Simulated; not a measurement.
A set of 12 reactions (group exchange), with CCSD(T)/CBS values in kJ/mol:

```json
{"reaction": "`ClC[SiH2]Br` + `C1=CN1` → `ClCC1=CN1` + `[SiH3]Br`", "ΔE": "12.4"}
{"reaction": "`C=C[SiH2][SiH2]S` + CH₄ → `C[SiH2][SiH2]S` + `C=C`", "ΔE": "9.9"}
{"reaction": "`B/C=N/C` + `CC(F)Cl` → `BCC(F)Cl` + `C=NC`", "ΔE": "5.4"}
{"reaction": "`C#CBN` + `C#C/N=C/O` → `NB/N=C/O` + `C#CC#C`", "ΔE": "-69.1"}
{"reaction": "`CC(C)(C)C(C)(C)C` + `C[Se][SiH3]` → `C[SiH2][Se]C` + `CC(C)C(C)(C)C`", "ΔE": "-46.2"}
{"reaction": "`O[SiH2]I` + `CB(O)CO` → `CB(O)[SiH2]I` + `OCO`", "ΔE": "149.7"}
{"reaction": "`C=C(F)[SeH]` + `COC` → `COC[SeH]` + `C=CF`", "ΔE": "-11.6"}
{"reaction": "`N[SiH](N)F` + `C=NC(C)(N)F` → `C=N[Si](N)(N)F` + `CC(N)F`", "ΔE": "-82.3"}
{"reaction": "`[CH3][GeH]([F])[SH]` + `C=C(F)CF` → `[CH3][GeH2][SH]` + `C=C(F)C(F)F`", "ΔE": "129.0"}
{"reaction": "`CCCCOC(C)(C)C` + `CC1CCCC1` → `CCCCCC1CCCC1` + `CC(C)(C)O`", "ΔE": "-33.8"}
{"reaction": "`CBB([SiH3])Cl` + `CCCl` → `CBC(C)Cl` + `[SiH3]BCl`", "ΔE": "-15.0"}
{"reaction": "`BS[CH2][GeH3]` + `C[CH2][ZnH]` → `B[CH](C)[ZnH]` + `S[CH2][GeH3]`", "ΔE": "47.9"}
```

Isolated molecules relaxed with PBE0-D4/def2-TZVP; ΔE leaves out vibrations. CBS: MP2 limit from def2 TZ/QZ plus the TZ coupled-cluster correction, frozen cores. This one scheme is used for every species. Double bonds are as drawn, so ΔE can hold a change between cis and trans. DFT in def2-TZVPP. B3LYP here is the variant with VWN-RPA as its local correlation; programs differ in this. def2 core potentials past Kr. For Br, Ge, I, Se outer-core shells are correlated without core-valence functions, which leaves a few kJ/mol of doubt a bond. Scalar relativity is left out up to krypton. One conformer a species, not always the lowest. Close contacts that the SMILES don't draw, and that count in the energies: Cl···B 2.30 Å in `CBC(C)Cl`.

Question: Give the mean, mean absolute and largest difference (level minus CCSD(T)/CBS, kJ/mol) for: PBE-D4, r2SCAN-D4, PBE0-D4, ωB97X-V, ωB97M-V, B2PLYP, PBE0, B3LYP, HF/def2-TZVPP, MP2/def2-TZVPP, SCS-MP2/def2-TZVPP, HF/def2-QZVPP, SCS-MP2/def2-QZVPP, HF/CBS(def2). (Estimate.)

Answer: The calculation gave: 
| level | mean | mean absolute | largest |
| --- | --- | --- | --- |
| PBE-D4 | -1.6 | 6.1 | -21.4 |
| r2SCAN-D4 | -0.3 | 3.3 | 7.9 |
| PBE0-D4 | -1.5 | 4.4 | -14.3 |
| ωB97X-V | 0.7 | 4.0 | 8.0 |
| ωB97M-V | -0.1 | 2.5 | -5.4 |
| B2PLYP | 0.0 | 3.7 | 8.0 |
| PBE0 | -1.8 | 5.4 | -12.7 |
| B3LYP | -0.4 | 6.1 | -14.9 |
| HF/def2-TZVPP | 0.3 | 7.6 | -13.8 |
| MP2/def2-TZVPP | 0.0 | 3.6 | -8.2 |
| SCS-MP2/def2-TZVPP | 0.5 | 2.6 | -6.5 |
| HF/def2-QZVPP | 0.5 | 7.6 | -14.0 |
| SCS-MP2/def2-QZVPP | 0.8 | 2.6 | 6.8 |
| HF/CBS(def2) | 0.5 | 7.6 | -14.0 |

The largest T1 diagnostic in the set is 0.015, for `C#C/N=C/O` (customary mark 0.02).

CCSD(T)/CBS is a level of theory with its own doubt, and the functionals carry their triple-zeta basis error, so these figures describe this set and don't rank the functionals.

Wall-clock times of runs on species here (5 to 30 atoms): PBE-D4/def2-TZVPP single point (48 runs), 0.3 to 12 s each on 2 to 6 threads, plus one NVIDIA H100 GPU for 5 of the runs; r2SCAN-D4/def2-TZVPP single point (48 runs), 0.6 to 20 s each on 2 to 6 threads, plus one NVIDIA H100 GPU for 5 of the runs; B97M-V/def2-TZVPP single point (34 runs), 1 to 24 s each on 2 to 6 threads, plus one NVIDIA H100 GPU for 4 of the runs; wB97M-V/def2-TZVPP single point (48 runs), 0.9 to 26 s each on 2 to 6 threads, plus one NVIDIA H100 GPU for 5 of the runs; PBE0-D4/def2-TZVP relaxation (48 runs), 0.85 s to 1.9 min each on 2 to 6 threads, plus one NVIDIA H100 GPU for 5 of the runs; PBE0-D4/def2-TZVP vibrational analysis (29 runs), 1.7 s to 4 min each on 2 to 4 threads. They ran on various AMD EPYC, Arm Neoverse and Intel Xeon processors (where recorded). Some hosts and some GPUs were shared, so the times are rough. The program was a development build.
